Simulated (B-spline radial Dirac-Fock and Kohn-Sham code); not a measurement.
# The H-like isoelectronic sequence (1 electrons), Z = 80 to 90

These are calculated numbers from an atomic code on a B-spline grid; the model is relaxed Dirac-Fock hole states (ΔSCF) with Breit and QED corrections and a finite nucleus. Binding energies in eV, tabulated ground configurations (1s1 throughout). Electron correlation is not included.

| ion | outermost level | NIST ionisation energy |
| --- | --- | --- |
| Hg⁷⁹⁺ | 95897.8 (1s) | 95898.19 ± 0.22 |
| Tl⁸⁰⁺ | 98591.6 (1s) | 98592.12 ± 0.25 |
| Pb⁸¹⁺ | ? | ? |
| Bi⁸²⁺ | 104132.8 (1s) | 104133.4 ± 0.3 |
| Po⁸³⁺ | 106981.8 (1s) | 106983.4 ± 0.5 |
| At⁸⁴⁺ | 109886.5 (1s) | 109887.2 ± 1.5 |
| Rn⁸⁵⁺ | 112841.5 (1s) | 112842.2 ± 0.7 |
| Fr⁸⁶⁺ | 115856.7 (1s) | 115857.5 ± 0.7 |
| Ra⁸⁷⁺ | 118928.6 (1s) | 118929.5 ± 1.1 |
| Ac⁸⁸⁺ | 122062.2 (1s) | 122063.1 ± 2.2 |
| Th⁸⁹⁺ | 125249.4 (1s) | 125250.3 ± 0.7 |

Q: Fill in the row of Pb⁸¹⁺.

A: outermost 101336.2 (1s), NIST 101336.7 ± 0.3 eV.

NIST's values are for the lowest levels; a dash marks a value that is missing or belongs to another shell. Their kind here: theoretical.
